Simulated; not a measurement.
Charge is removed step by step from the 6p down level of neutral darmstadtium, starting from [Hg] 5f14 6p(up 3, down 3) 6d9 7s1. Calculated with a radial shooting solver on a logarithmic mesh with Libxc functionals: scalar-relativistic Kohn-Sham, PBE, spin-polarised, spherical densities, point nucleus; open shells are filled with parallel spins first (spin-orbit coupling, left out, can overturn this in heavy ions). At the starting occupation the eigenvalue is -52.325 eV. Estimate the energy to remove one whole electron from this level, the eigenvalue at the end, and how far E(n) bends from a straight line.

Answer. Delta-SCF 57.753 eV; final eigenvalue -63.717 eV; the deviation from the straight line is -1.426 eV at 0.5 electron removed, the largest on the grid computed. Slater's transition state (half an electron removed) gives 57.783 eV. Integrating minus the eigenvalue over the occupation (Janak's theorem) gives 57.862 eV. In this scalar-relativistic scheme the density is built from large components alone, so the theorem holds only approximately. The mean slope of the eigenvalue, de/dn, is 11.4 eV per electron.

Time and hardware: 9 timed runs behind this took 0.47 to 0.64 s of wall time each (median 0.49 s), on one thread (processor not recorded).
